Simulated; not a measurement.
Effect of the nuclear size on the protactinium ion Pa+, [Rn] 5f2 7s2. All-electron calculation, Dirac Kohn-Sham, BLYP, spin-unpolarised, spherical densities, finite nucleus; open shells fill j = l - 1/2 first; Fermi nuclear charge, rms radius 5.6995 fm. Program: a radial shooting solver on a logarithmic mesh with Libxc functionals. The rms radius is varied about that value; shifts are against it.

| rms radius (fm) | total energy shift (eV) | density at nucleus (e/bohr^3) | 1s1/2 shift (meV) | 2s1/2 shift (meV) | 6s1/2 shift (meV) | 6p1/2 shift (meV) | 7s1/2 shift (meV) | 5f5/2 shift (meV) | 7p1/2 (empty) shift (meV) |
|---|---|---|---|---|---|---|---|---|---|
| 5.0783 | -66.6 | 6.102e+06 | -25900 | -4310 | -11.9 | 1.01 | -1.22 | 2.46 | 0.472 |
| 5.2663 | -46.8 | 5.981e+06 | -18200 | -3030 | -8.36 | 0.707 | -0.860 | 1.73 | 0.331 |
| 5.6995 | 0 | 5.725e+06 | 0.000 | 0.000 | 0.000 | 0.000 | 0.000 | 0.000 | 0.000 |
| 5.9503 | 27.9 | 5.591e+06 | 10800 | 1800 | 4.97 | -0.420 | 0.511 | -1.03 | -0.197 |
| 6.3891 | 77.9 | 5.375e+06 | 30300 | 5040 | 13.9 | -1.17 | 1.43 | -2.88 | -0.551 |

Slopes of the eigenvalues against <r^2> in GHz/fm^2, as finite differences over the two radii next to the reference (eigenvalue slopes, not the field-shift constants of lines): 1s1/2 914000, 2s1/2 152000, 6s1/2 420, 6p1/2 -35.5, 7s1/2 43.2, 5f5/2 -86.9, 7p1/2 (empty) -16.7.

Timing: 5 timed runs behind this needed 0.27 to 0.28 s of wall time each (median 0.27 s), on one thread (processor not recorded).
